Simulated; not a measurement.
Values are calculated unless marked as measured or tabulated.
All-electron atom: Fr IV in [Hg] 6p4.

Level of theory: scalar-relativistic Kohn-Sham, B86b exchange with PBE correlation, spin-polarised, spherical densities, point nucleus; open shells are filled with parallel spins first (spin-orbit coupling, left out, can overturn this in heavy ions) (a radial shooting solver on a logarithmic mesh with Libxc functionals).

Energy parts (hartree):
part                       energy
total                 -24258.0891
kinetic                27954.0711
electron-nucleus      -60871.6458
Hartree                 9088.0892
exchange-correlation    -428.6035

Orbitals (lengths in bohr, moments of r in powers of bohr; <r^-3> diverges for s and p1/2; r(max) is where P^2 peaks):
| orbital | occ. | eigenvalue (hartree) | r(max) | <r^-3> |
|---|---|---|---|---|
| 1s up | 1 | -3728.459 | 0.008941 | - |
| 1s down | 1 | -3728.456 | 0.008941 | - |
| 2s up | 1 | -682.9094 | 0.05249 | - |
| 2s down | 1 | -682.9085 | 0.05249 | - |
| 2p up | 3 | -577.1302 | 0.04426 | 37620 |
| 2p down | 3 | -577.1286 | 0.04426 | 37620 |
| 3s up | 1 | -169.2353 | 0.1482 | - |
| 3s down | 1 | -169.2340 | 0.1482 | - |
| 3p up | 3 | -139.4376 | 0.1497 | 8929 |
| 3p down | 3 | -139.4361 | 0.1497 | 8929 |
| 3d up | 5 | -111.4262 | 0.1221 | 1039 |
| 3d down | 5 | -111.4248 | 0.1221 | 1039 |
| 4s up | 1 | -41.73236 | 0.3315 | - |
| 4s down | 1 | -41.73010 | 0.3315 | - |
| 4p up | 3 | -31.98405 | 0.3519 | 2272 |
| 4p down | 3 | -31.98167 | 0.3519 | 2273 |
| 4d up | 5 | -21.44601 | 0.3561 | 237.7 |
| 4d down | 5 | -21.44335 | 0.3561 | 237.7 |
| 4f up | 7 | -10.00805 | 0.3143 | 51.10 |
| 4f down | 7 | -10.00515 | 0.3143 | 51.11 |
| 5s up | 1 | -9.18089 | 0.7036 | - |
| 5s down | 1 | -9.17454 | 0.7037 | - |
| 5p up | 3 | -6.30338 | 0.7824 | 485.6 |
| 5p down | 3 | -6.29715 | 0.7825 | 485.7 |
| 5d up | 5 | -3.14150 | 0.9064 | 38.43 |
| 5d down | 5 | -3.12976 | 0.9059 | 38.68 |
| 5f up | 0 | -0.62469 | 1.563 | 1.949 |
| 5f down | 0 | -0.57989 | 1.503 | 2.012 |
| 6s up | 1 | -2.03231 | 1.565 | - |
| 6s down | 1 | -1.97938 | 1.554 | - |
| 6p up | 3 | -1.38041 | 1.870 | 74.16 |
| 6p down | 1 | -1.32044 | 1.863 | 74.48 |
| 6d up | 0 | -0.72791 | 2.570 | 4.323 |
| 6d down | 0 | -0.68300 | 2.626 | 3.925 |
| 7s up | 0 | -0.71000 | 3.472 | - |
| 7s down | 0 | -0.68409 | 3.506 | - |

The highest occupied level is 6p down at -35.931 eV. The density falls to 0.001 e/bohr^3 at r = 3.76 bohr. For comparison, the ionisation energy in NIST's Atomic Spectra Database is 39 eV (theoretical). In exact Kohn-Sham theory the highest level is minus the ionisation energy, but local and semilocal functionals leave it too shallow, through self-interaction and a potential that decays too fast; potentials with the right tail come closer. Spin moment in Bohr magnetons: 2. Summed over all electrons, <r^2> = 49.98 bohr^2, which gives a Langevin (diamagnetic) susceptibility term of -39.6 x 10^-6 cm^3/mol.

The calculation behind this needed 0.47 s of wall time on one thread (processor not recorded).
